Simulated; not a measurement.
`F[Si]1([SiH3])CC1` and `F[Si]1(S)CC1` differ in one atom or group.

PBE0-D4/def2-TZVP geometries, multiplicity 1. Each molecule was computed in one conformer, which needn't be the lowest.

```csv
property,`F[Si]1([SiH3])CC1`
size of the dipole moment (ωB97M-V/def2-TZVPP) / D,1.23
HOMO energy (B3LYP/def2-TZVPP) / eV,-6.82
HOMO–LUMO gap (PBE0/def2-TZVPP) / eV,6.85
HOMO energy (ωB97M-V/def2-TZVPP) / eV,-9.19
HOMO–LUMO gap (PBE/def2-TZVPP) / eV,4.81
size of the dipole moment (B3LYP/def2-TZVPP) / D,1.25
```

**Question.** Give the same properties after the change, and the shifts. (Estimate.)

**Answer.** The program gave:
| property | `F[Si]1(S)CC1` | shift |
| --- | --- | --- |
| size of the dipole moment (ωB97M-V/def2-TZVPP) / D | 1.12 | -0.11 |
| HOMO energy (B3LYP/def2-TZVPP) / eV | -6.99 | -0.17 |
| HOMO–LUMO gap (PBE0/def2-TZVPP) / eV | 7.39 | 0.54 |
| HOMO energy (ωB97M-V/def2-TZVPP) / eV | -9.38 | -0.19 |
| HOMO–LUMO gap (PBE/def2-TZVPP) / eV | 5.25 | 0.44 |
| size of the dipole moment (B3LYP/def2-TZVPP) / D | 1.16 | -0.09 |

With PBE0 the HOMO falls by 0.17 eV and the LUMO rises by 0.36 eV, so the gap widens by about 0.53 eV. PBE moves the HOMO by -0.12 eV and ωB97M-V by -0.19 eV. The zero-point energy changes by -39.7 kJ/mol with -6 modes. Dipoles are sizes alone; their direction can turn.

Positive LUMOs are unbound, so they and the gaps depend on the basis.

B3LYP here is the variant with VWN-RPA as its local correlation; programs differ in this.

Wall times of runs on species here (10 to 12 atoms): PBE0-D4/def2-TZVPP single point (2 runs), 1.3 to 4.1 s each; B97M-V/def2-TZVPP single point (2 runs), 7.5 to 13 s each; wB97M-V/def2-TZVPP single point (2 runs), 4.2 to 16 s each; PBE0-D4/def2-TZVP relaxation (2 runs), 16 to 42 s each; PBE0-D4/def2-TZVP vibrational analysis (2 runs), 2.3 to 3.7 min each. They ran on 4 threads of AMD EPYC 9R45 or Arm Neoverse V1 (where recorded). Some hosts were shared, and the program was a development build.
